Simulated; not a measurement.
Results at the PBE0-D4/def2-TZVP geometry: HOMO–LUMO gap (B3LYP/def2-TZVPP) 7.24 eV; size of the dipole moment (B3LYP/def2-TZVPP) 1.30 D; LUMO energy (PBE/def2-TZVPP) -0.89 eV.

Each molecule was computed in one conformer, which needn't be the lowest.

Problem. Which molecule gave them?
A. `N=[C]1[CH2][AlH]1`
B. `O[SiH2]C(O)O`
C. `OC(O)(O)[SiH3]`
D. `C#CSCN`

Solution. B. The others give `C#CSCN`: 5.86, 1.07, -1.19; `OC(O)(O)[SiH3]`: 7.78, 1.31, -0.39; `N=[C]1[CH2][AlH]1`: 3.86, 2.83, -2.66.

B3LYP here is the variant with VWN-RPA as its local correlation; programs differ in this.

Wall times of runs on species here: PBE0-D4/def2-TZVP vibrational analysis (2 runs), 98 s to 2.4 min each. They ran on 2 to 4 threads of Arm Neoverse V1 (where recorded). Some shared hosts; development build.
